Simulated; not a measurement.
`CO[SiH](Cl)Cl` + HCl → trichlorosilane + CH₃OH at 600 K and 1 bar (ligand exchange at the Si–O bond).

Program: an electronic-structure code. Geometries: PBE0-D4/def2-TZVP. ΔE: electronic, gas phase. CBS: MP2 limit from def2 TZ/QZ plus the TZ coupled-cluster correction, frozen cores. This one scheme is used for every species. Each species was taken in one conformer, which may not be the lowest.

```tsv
species	CCSD(T)/CBS energy (Eh)	H − E (kJ/mol)	S (J/(mol·K))
`CO[SiH](Cl)Cl`	-1324.41131	203.2	444.2
HCl	-460.38127	35.4	207.2
`Cl[SiH](Cl)Cl`	-1669.16736	79.2	373.7
CH₃OH	-115.61712	163.6	277.3
```

H − E and S are ideal-gas, rigid-rotor, harmonic terms from PBE0-D4/def2-TZVP, for one conformer and one mirror image of each species. 1 Eh = 2625.50 kJ/mol, R = 8.31446 J/(mol·K).

Task: By hand: ΔE, ΔH, ΔS and ΔG.

Result: ΔE = (-1669.16736) + (-115.61712) − (-1324.41131) − (-460.38127) = 0.00810 Eh = 21.3 kJ/mol. Δ(H − E) = 79.2 + 163.6 − 203.2 − 35.4 = 4.2, so ΔH = 25.5 kJ/mol. ΔS = 373.7 + 277.3 − 444.2 − 207.2 = -0.4 J/(mol·K). ΔG = 25.5 − 600 × (-0.4)/1000 = 25.7 kJ/mol.

Task: By hand: the equilibrium constant, and the temperature at which ΔG would vanish if ΔH and ΔS stayed fixed.

Result: log₁₀ K = −ΔG/(RT ln 10) = -2.2. ΔH and −TΔS have one sign here, so there is no such temperature.

The number of gas molecules stays the same, so ΔS is small and ΔH decides. A doubt of 5 kJ/mol in ΔE shifts log₁₀ K by 0.4 here. Other conformers and mirror images would add mixing entropy, several J/(mol·K) or more a flexible species. These are equilibria of isolated gas molecules and say nothing of rates. Largest T1 diagnostic: 0.010 (customary marks: 0.02 for closed shells, 0.045 for open ones).

ΔS is within the doubt of such terms, so its sign, and with it that verdict, could turn.

Wall-clock times of runs on species here (2 to 9 atoms): PBE0-D4/def2-TZVP relaxation (4 runs), 0.65 to 27 s each; PBE0-D4/def2-TZVP vibrational analysis (4 runs), 1.5 s to 2.3 min each. They ran on 2 to 4 threads of Arm Neoverse V1 or Arm Neoverse V2 (where recorded). Some hosts were shared, so the times are rough. The program was a development build.
